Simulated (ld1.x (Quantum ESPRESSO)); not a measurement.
**Building the TM potential for uranium (U) (PBE, scalar-relativistic).**

ld1.x (Quantum ESPRESSO) 7.5 input, shortened:

```
&input
   title='U', zed=92., rel=1, dft='PBE', iswitch=3,
   config='[Rn] 5f3 6d1 7s1.75 7p0.25'
 /
 &inputp
   pseudotype=2, tm=.true., lloc=2,
   nlcc=.true., rcore=0.60
 /
4
7S  1  0   1.75   0.00  3.25  3.25  0.0
7P  2  1   0.25   0.00  4.15  4.15  0.0
5F  4  3   3.00   0.00  1.15  1.15  0.0
6D  3  2   1.00   0.00  3.70  3.70  0.0
 &test
   configts(1)='5f3 6d1 7s1.75 7p0.25'
 /
```

All-electron outer shells of the reference configuration (PBE, scalar-relativistic, ld1.x):

```csv
shell,level (eV),outermost node (bohr),outermost maximum (bohr)
6s,-48.23,0.78,1.35
6p,-23.60,0.89,1.61
7s,-4.46,1.75,3.46
5f,-3.70,0.44,1.05
6d,-2.61,1.07,2.41
7p,-1.33,2.21,4.97
```

Results:

* Cutoffs needed: 140 Ry and 160 Ry (the cutoffs (Ry, on a coarse ladder) from which the occupation-weighted sum of valence levels, in a spherical-Bessel basis at the reference potential, stays within 10 and 1 mRy of its value at 400 Ry)
* Ghost test: ghost state, extra bound levels that the all-electron valence spectrum of the same l lacks: s at -10.5 eV; a true bound ghost makes a file unfit for plane-wave use (spherical-Bessel basis up to 400 Ry, 20 bohr box)
* Largest excitation error: -1783 meV (all-electron minus pseudo) for 5f2 6d0 7s0 7p0, out of 7 test configurations

Generation and tests took about 1.9 s on one core of a shared server CPU.
